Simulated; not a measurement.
Calculated with an electronic-structure code (gas phase, PBE0-D4/def2-TZVP geometries, no zero-point term in ΔE). CBS: MP2 limit from def2 TZ/QZ plus the TZ coupled-cluster correction, frozen cores. One conformer a species, not always the lowest.

Reaction (substitution at a C–O bond): `CO[SiH](O)S` + `O=C[SiH](O)O` → `CO[SiH](O)C=O` + `O[SiH](O)S`

| species | MP2/def2-TZVPP energy (Eh) |
| --- | --- |
| `CO[SiH](O)S` | -878.73652 |
| `O=C[SiH](O)O` | -554.91716 |
| `CO[SiH](O)C=O` | -594.11688 |
| `O[SiH](O)S` | -839.53618 |

(1) Work out ΔE.

Largest T1 diagnostic among the species: 0.014.

Results:

(1) ΔE = (-594.11688) + (-839.53618) − (-878.73652) − (-554.91716) = 0.00062 Eh = +0.4 kcal/mol. CCSD(T)/CBS gives +0.2 kcal/mol.

Wall-clock times of runs on species here: CCSD(T)/def2-TZVPP single point (4 runs), 77 s to 5.5 min each. They ran on 2 to 4 threads of Arm Neoverse V1 or Arm Neoverse V2. Shared hosts; development build.
